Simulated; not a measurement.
The numbers below are computed, except where a source is named.
Fractional charge and spin in the 6p shell of curium: the spin-up occupation runs from 2 to 3 and the spin-down occupation from 2 to 3; the fullest corner is Cm3+, [Hg] 5f(up 3.5, down 3.5) 6p(up 3, down 3). Level of theory: scalar-relativistic Kohn-Sham, LDA (Slater exchange, Perdew-Wang correlation), spin-polarised, spherical densities, point nucleus (a radial shooting solver on a logarithmic mesh with Libxc functionals). Energy (eV) minus the two flat planes that join the four corners (they meet along the diagonal where the two added fractions sum to one electron); zero is where a piecewise linear energy would lie.

down \ up       2    2.25     2.5    2.75       3
2           0.000  -1.209  -1.608  -1.203   0.000
2.25       -1.209  -1.565  -1.118   0.124  -1.158
2.5        -1.608  -1.118   0.166  -1.077  -1.540
2.75       -1.203   0.124  -1.077  -1.500  -1.151
3           0.000  -1.158  -1.540  -1.151   0.000

Corners above the fullest one (they belong to Cm4+ and the next ion): (up 3, down 2) 55.996 eV, (up 2, down 3) 55.996 eV, (up 2, down 2) 125.25 eV. With half an added electron in each spin the energy lies 0.166 eV from the planes, and with half an added electron in spin up alone -1.608 eV. The planes are only a guide here: the flat-plane condition holds for ground states with one frontier orbital, while this shell lies below other occupied shells, so the corners above the fullest one are inner-hole states and not the ground states of those ions.

Time and hardware: 15 timed runs behind this needed 0.35 to 0.38 s of wall time each (median 0.36 s), on one thread (processor not recorded).
